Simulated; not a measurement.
Task: The hassium ion Hs+, [Rn] 5f14 6d5 7s2. All-electron calculation, non-relativistic Kohn-Sham, exchange-only LDA, spin-polarised, spherical densities, point nucleus. Program: a radial shooting solver on a logarithmic mesh with Libxc functionals. Every spin shell is full or empty, so the densities are truly spherical. Functionals are evaluated on that one density, not self-consistently. Rank these exchange functionals by their error against the exact value of the orbitals, and give that value: LDA, B88, revPBE, RPBE, PW86, WC, SOGGA, APBE, revTPSS, r2SCAN, MVS.

Result: Exact: -560.906 hartree. From best to worst, with 100 (|E| - |E exact|)/|E exact| (equal figures are ties): MVS +0.01, B88 +0.04, APBE +0.18, RPBE -0.24, r2SCAN -0.25, revPBE -0.27, PW86 -0.49, WC -0.55, revTPSS -0.88, SOGGA -1.60, LDA -3.32.

The run behind this took 0.34 s of wall time on one thread (processor not recorded).
